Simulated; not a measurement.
Harmonic frequencies (cm⁻¹) at PBE0-D4/def2-TZVP from the program: 137, 157, 171, 444, 476, 587, 668, 683, 712, 734, 755, 763, 906, 954, 1006, 1027, 1097, 1198, 1417, 1433, 2240, 2403, 2411, 3135, 3138, 3209, 3225.

Each molecule was computed in one conformer, which needn't be the lowest.

(1) Which molecule is it?
A. `CB1OC1C`
B. `N[BH][SnH]([F])[Cl]`
C. `[SiH3][CH2][InH2]`
D. `P[SiH]1CC1`

## Answers

(1) D.

Wall times of runs on species here: PBE0-D4/def2-TZVP vibrational analysis (4 runs), 2.3 to 3.8 min each. They ran on 2 to 4 threads of Arm Neoverse V1 (where recorded). Some shared hosts; development build.
